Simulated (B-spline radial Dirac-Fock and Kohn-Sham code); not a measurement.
Th: non-radiative channels of the 3d5/2 vacancy

System: the free thorium atom in the configuration [Rn] 5f2 6d2 (an excited configuration).

The run's input, task.json:

```json
{"items": [{
  "Z": 90,
  "q": 0,
  "cfg": [[1, 0, 2], [2, 0, 2], [2, 1, 6], [3, 0, 2], [3, 1, 6], [3, 2, 10], [4, 0, 2], [4, 1, 6], [4, 2, 10], [4, 3, 14], [5, 0, 2], [5, 1, 6], [5, 2, 10], [5, 3, 2], [6, 0, 2], [6, 1, 6], [6, 2, 2]],
  "A": 232,
  "rrms": 5.7848,
  "do": ["binding", "quiet", "decay"],
  "holes": ["K", "L1", "L2", "L3", "M1", "M2", "M3", "M4", "M5", "N1", "N2", "N3", "N4", "N5", "N6", "N7"]
}]}
```

Launch: `python xray_run.py task.json out`

Level of theory: independent-particle rates on relativistic LDA orbitals of the hole state (multipoles up to L = 3, Coulomb Auger matrix elements, transition energies from Dirac-Fock); an atomic code on a B-spline grid. Kinetic energies are configuration averages from the vacuum level; the two-hole energies are estimated from single-hole states.

```csv
transition,kinetic energy (eV),width (meV),share (%)
M5-N1N5,1290.7,110,3.3
M5-N2N5,1447.9,113,3.4
M5-N1N7,1634.5,57.4,1.7
M5-N3N5,1656.3,164,4.9
M5-N2N7,1792.6,34.0,1.0
M5-N4N5,1907.5,236,7.1
M5-N5N5,1946.1,261,7.8
M5-N4N7,2252.6,141,4.2
M5-N5N6,2281.5,218,6.5
M5-N5N7,2293.1,353,10.6
M5-N5O3,2450.5,36.9,1.1
M5-N5O4,2546.2,41.5,1.2
M5-N5O5,2553.7,78.1,2.3
M5-N6N7,2626.1,607,18.2
M5-N7N7,2636.4,415,12.4
M5-N7O5,2899.2,49.1,1.5
```

The listed channels hold 87 % of the non-radiative rate. Summed by principal shells, of 3.34 eV in all: MNN 85.0 %, MNO 13.5 %, MNP 0.8 %, MOO 0.7 %.

Values without a named source are computed, but for edge energies of neutral atoms, which are taken from tables.
